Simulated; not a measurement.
Reactions of digermane, Ge2H6.

Program: an electronic-structure code. Geometries: PBE0-D4/def2-TZVP. ΔE: electronic, gas phase. CBS: MP2 limit from def2 TZ/QZ plus the TZ coupled-cluster correction, frozen cores. This one scheme is used for every species. Double bonds are as drawn, so ΔE can hold a change between cis and trans. DFT in def2-TZVPP. For Ga, Ge, Se outer-core shells are correlated without core-valence functions, which leaves a few kJ/mol of doubt a bond. Scalar relativity is left out up to krypton. One conformer a species, not always the lowest. Close contacts that the SMILES don't draw, and that count in the energies: O···B 1.68 Å in `BCO`.

```csv
reaction,CCSD(T)/CBS(def2) (kcal/mol)
digermane + `C=NC(F)O[SiH3]` → `C=N[CH](F)[GeH3]` + `[SiH3][O][GeH3]`,-0.6
digermane + `[SiH3][SeH]` → `[SiH3][Se][GeH3]` + GeH₄,?
digermane + `NC([SiH3])=S` → `[SiH3][C](=S)[GeH3]` + `[NH2][GeH3]`,16.0
digermane + `CO[SiH2]S` → `CO[SiH2][S][GeH3]` + GeH₄,?
digermane + `BO` → `B[O][GeH3]` + GeH₄,2.6
digermane + `[SiH3]/N=C/Cl` → `[SiH3]/N=[CH]\[GeH3]` + `[Cl][GeH3]`,-8.9
digermane + `NCS` → `NC[S][GeH3]` + GeH₄,-5.5
digermane + `C[SiH](O)[GaH2]` → `C[SiH]([GaH2])[GeH2][GeH3]` + H₂O,9.9
digermane + `BCO` → `B[CH](O)[GeH3]` + GeH₄,8.6
digermane + `O[SiH2]O` → `O[SiH2][O][GeH3]` + GeH₄,?
```

(1) Fill in the missing values. (Best estimate.)

Largest T1 diagnostic: 0.018, for `NC([SiH3])=S`.

Results:

(1) The program gave: digermane + `[SiH3][SeH]` → `[SiH3][Se][GeH3]` + GeH₄: -7.5 kcal/mol; digermane + `CO[SiH2]S` → `CO[SiH2][S][GeH3]` + GeH₄: -5.2 kcal/mol; digermane + `O[SiH2]O` → `O[SiH2][O][GeH3]` + GeH₄: -0.7 kcal/mol.

Wall-clock times of runs on species here (3 to 16 atoms): PBE0-D4/def2-TZVPP single point (26 runs), 0.2 to 7 s each on 2 to 4 threads, plus one NVIDIA H100 GPU for 2 of the runs; PBE0-D4/def2-TZVP vibrational analysis (22 runs), 0.8 s to 4.6 min each on 2 to 4 threads, plus one NVIDIA H100 GPU for 2 of the runs. They ran on various AMD EPYC, Arm Neoverse and Intel Xeon processors (where recorded). Some hosts and some GPUs were shared with other jobs. The program was a development build.
